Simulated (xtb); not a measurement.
F3Hf (SMILES [F][Hf+]([F])[F]), charge +1, singlet, geometry from GFN2-xTB (such geometries of metal compounds can be far from the true shape) (the multiplicity is a formal guess), atoms displaced at random by about 0.06 Å a coordinate; GFN2-xTB in xtb 6.7.1.

This input is right and runs as meant.

The xtb input:
```
$ xtb mol.xyz --gfn 2 --chrg 1 --uhf 0 --opt --json

# file mol.xyz
4

Hf     0.05604546     0.30258624     0.03341561
F      1.47570890    -0.74392264    -0.35469217
F     -0.86416060    -1.01254226     1.13620016
F     -0.89010500    -0.11483587    -1.53693801
```

It converges to -15.36105 Eh.

Edit:
```diff
-$ xtb mol.xyz --gfn 2 --chrg 1 --uhf 0 --opt --json
+$ xtb mol.xyz --gfn 2 --chrg 1 --uhf 0 --opt --gnf2 --json
```

Question: Predict the outcome of the edited job.

Answer: An option is misspelt. The program ignores the option; the run is otherwise unchanged.

Edit:
```diff
-$ xtb mol.xyz --gfn 2 --chrg 1 --uhf 0 --opt --json
+$ xtb mol.xyz --gfn 2 --chrg 1 --uhf 0 --opt --cycles 2 --json
```

Question: Predict the outcome of the edited job.

Answer: --cycles 2 stops the optimiser early. The run doesn't converge: `*** FAILED TO CONVERGE GEOMETRY OPTIMIZATION IN 2 ITERATIONS ***`.

Edit:
```diff
-$ xtb mol.xyz --gfn 2 --chrg 1 --uhf 0 --opt --json
+$ xtb mol.xyz --gfn 3 --chrg 1 --uhf 0 --opt --json
```

Question: What does the program do after this edit?

Answer: --gfn 3 names no method. The program accepts it and gives the same energy as the correct input, -15.36105 Eh, so here the slip does no harm.
